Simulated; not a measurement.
A set of 12 reactions (hydrogenolysis), with CCSD(T)/CBS values in kJ/mol:

```csv
reaction,ΔE
`CCO[SiH](C)F` + H₂ → `C[SiH2]F` + `CCO`,99.4
`B/C(C)=C/F` + H₂ → `BC(=C)C` + H–F,-79.9
`OC#C[SeH]` + H₂ → `C#CO` + H₂Se,-62.0
`C[Si@H](O)O[Si@@H](O)F` + H₂ → `C[SiH](O)O[SiH2]O` + H–F,148.7
`C#[C][GeH2][C]#C` + H₂ → `C#[C][GeH3]` + `C#C`,-3.4
`N[SiH]1[O][SnH2]1` + H₂ → `[O]1[SiH2][SnH2]1` + NH₃,63.0
`F[SiH2][O][GeH3]` + H₂ → `[SiH3][O][GeH3]` + H–F,137.7
`O=C=[N][Ge]([F])([F])[F]` + H₂ → `[F][GeH]([F])[F]` + `N=C=O`,16.1
`C=CNCF` + H₂ → `C=CNC` + H–F,-72.2
`OB[NH][GaH2]` + H₂ → `B[NH][GaH2]` + H₂O,89.3
`O[SiH2][Si](F)(Cl)Cl` + H₂ → `O[SiH2][SiH](F)Cl` + HCl,84.6
`[CH3][Al]([CH3])[CH2]S` + H₂ → `[CH3][AlH][CH2]S` + CH₄,-25.6
```

Isolated molecules relaxed with PBE0-D4/def2-TZVP; ΔE leaves out vibrations. CBS: MP2 limit from def2 TZ/QZ plus the TZ coupled-cluster correction, frozen cores. This one scheme is used for every species. DFT in def2-TZVPP. B3LYP here is the variant with VWN-RPA as its local correlation; programs differ in this. def2 core potentials past Kr. For Ga, Ge, Se, Sn outer-core shells are correlated without core-valence functions, which leaves a few kJ/mol of doubt a bond. Scalar relativity is left out up to krypton. Each species was taken in one conformer, which may not be the lowest. Close contacts that the SMILES don't draw, and that count in the energies: Ga···O 2.21 Å in `OB[NH][GaH2]`; S···Al 2.52 Å in `[CH3][Al]([CH3])[CH2]S`; S···Al 2.50 Å in `[CH3][AlH][CH2]S`.

Problem. Give the mean, mean absolute and largest difference (level minus CCSD(T)/CBS, kJ/mol) for: PBE0-D4, B3LYP-D4, B2PLYP, PBE, r2SCAN, B3LYP, HF/def2-TZVPP, MP2/def2-TZVPP, CCSD/def2-TZVPP, CCSD(T)/def2-TZVPP, MP2/def2-QZVPP, HF/CBS(def2), MP2/CBS(def2), CCSD/CBS(def2). (An estimate is asked.)

Solution. Computed: 
```csv
level,mean,mean absolute,largest
PBE0-D4,-0.7,5.2,14.5
B3LYP-D4,2.5,4.6,16.6
B2PLYP,-0.1,3.9,10.5
PBE,-2.3,9.5,24.3
r2SCAN,6.1,7.2,25.0
B3LYP,-4.1,8.1,15.3
HF/def2-TZVPP,-9.9,10.1,-27.0
MP2/def2-TZVPP,5.3,5.5,11.5
CCSD/def2-TZVPP,-2.9,3.3,-9.1
CCSD(T)/def2-TZVPP,0.5,2.9,-5.0
MP2/def2-QZVPP,5.0,5.8,9.9
HF/CBS(def2),-9.7,10.5,-26.8
MP2/CBS(def2),4.7,6.0,10.7
CCSD/CBS(def2),-3.4,3.4,-5.8
```

The largest T1 diagnostic in the set is 0.018, for `N=C=O` (customary mark 0.02).

CCSD(T)/CBS is a level of theory with its own doubt, and the functionals carry their triple-zeta basis error, so these figures describe this set and don't rank the functionals.

Wall times of runs on species here (2 to 15 atoms): PBE0-D4/def2-TZVPP single point (34 runs), 0.05 to 10 s each on 2 to 4 threads, plus one NVIDIA H100 GPU for 3 of the runs; CCSD(T)/def2-QZVPP single point (10 runs), 0.15 to 33 s each on 2 to 4 threads; PBE0-D4/def2-TZVP relaxation (34 runs), 0.15 s to 2.1 min each on 2 to 4 threads, plus one NVIDIA H100 GPU for 3 of the runs; PBE0-D4/def2-TZVP vibrational analysis (28 runs), 0.15 s to 5 min each on 2 to 4 threads. They ran on various AMD EPYC, Arm Neoverse and Intel Xeon processors (where recorded). Some hosts and some GPUs were shared, and the program was a development build.
